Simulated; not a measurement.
Reactions of C₄H₆O (`CC#COC`).

Program: an electronic-structure code. Geometries: PBE0-D4/def2-TZVP. ΔE: electronic, gas phase. CCSD(T)/CBS adds triple-zeta CCSD(T) − MP2 to the extrapolated MP2 energy (def2 sets, frozen cores). This one scheme is used for every species. Functionals use def2-TZVPP. Elements past krypton have def2 core potentials. For In, Se, Sn, Ti outer-core shells are correlated without core-valence functions, which leaves a few kJ/mol of doubt a bond. Scalar relativity is left out up to krypton. Each species was taken in one conformer, which may not be the lowest.

```tsv
reaction	CCSD(T)/CBS(def2) (eV)
`CC#COC` + `[CH3][Sn][OH]` → `C[O][Sn][CH3]` + `CC#CO`	0.17
`CC#COC` + `[OH][Ti]([F])([Cl])[SeH]` → `C[Se][Ti]([OH])([F])[Cl]` + `C#COC`	0.15
`CC#COC` + `C=N` → `C=NC#CC` + CH₃OH	?
`CC#COC` + `[NH2][AlH2]` → `C[NH][AlH2]` + `C#COC`	0.60
`CC#COC` + `[OH][In]([OH])[O][SiH3]` → `C[O][In]([OH])[O][SiH3]` + `CC#CO`	0.22
```

**Question.** Fill in the missing values. (Best estimate.)

**Answer.** The program gave: `CC#COC` + `C=N` → `C=NC#CC` + CH₃OH: -0.45 eV.

Largest T1 diagnostic: 0.023, for `[OH][Ti]([F])([Cl])[SeH]`.

Wall-clock times of runs on species here: PBE0-D4/def2-TZVP vibrational analysis (9 runs), 11 s to 6.1 min each. They ran on 2 to 4 threads of various AMD EPYC, Arm Neoverse and Intel Xeon processors (where recorded), plus one NVIDIA H100 GPU for one of the runs. Some shared hosts and GPUs; development build.
